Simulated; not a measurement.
Reaction (formal exchange of groups at the Si–Al bond): `[SiH3][AlH][Cl]` + `FBC[SiH3]` → `FB([SiH3])C[SiH3]` + `[AlH2][Cl]`

Calculated with an electronic-structure code (gas phase, PBE0-D4/def2-TZVP geometries, no zero-point term in ΔE). CCSD(T)/CBS adds triple-zeta CCSD(T) − MP2 to the extrapolated MP2 energy (def2 sets, frozen cores). This one scheme is used for every species. DFT in def2-TZVPP. Each species was taken in one conformer, which may not be the lowest.

Q: Is it downhill or uphill in electronic energy at CCSD(T)/CBS, and by how much? (Estimate.)

A: The calculation gave: Uphill: ΔE = +0.33 eV.

Q: What do these levels give: PBE-D4, BLYP-D4, BHLYP-D4, r2SCANh, CAM-B3LYP, HF/CBS(def2)? (Best estimate.)

A: the program gave: PBE-D4 0.34, BLYP-D4 0.29, BHLYP-D4 0.33, r2SCANh 0.35, CAM-B3LYP 0.33, HF/CBS(def2) 0.37 eV.

Largest T1 diagnostic among the species: 0.013.

Leaving LDA and LC-ωPBE aside and taking each functional with its dispersion term where it has one, the values, not all of them listed here, spread over 0.14 eV, from B97M-V to PBE-QIDH. LDA lies −0.05 eV from PBE without D4. In def2-TZVPP, CCSD(T) changes the Hartree–Fock value by −0.04 eV (the triples alone add −0.01 eV) and MP2 changes it by −0.05 eV. The D4 term adds −0.05 eV with B3LYP and −0.03 eV with PBE0; it sums over pairs of atoms, weighted by their polarisabilities, and B3LYP, whose exchange is more repulsive, gets the larger term.

B3LYP here is the variant with VWN-RPA as its local correlation; programs differ in this.

Wall-clock times of runs on species here (4 to 13 atoms): BLYP-D4/def2-TZVPP single point (4 runs), 0.4 to 2.9 s each; LC-wPBE/def2-TZVPP single point (3 runs), 0.55 to 3.7 s each; B97M-V/def2-TZVPP single point (4 runs), 1.6 to 14 s each; PBE0-D4/def2-TZVP vibrational analysis (4 runs), 2.9 s to 3.5 min each. They ran on 2 to 4 threads of Arm Neoverse V1 (where recorded). Some hosts were shared with other jobs. The program was a development build.
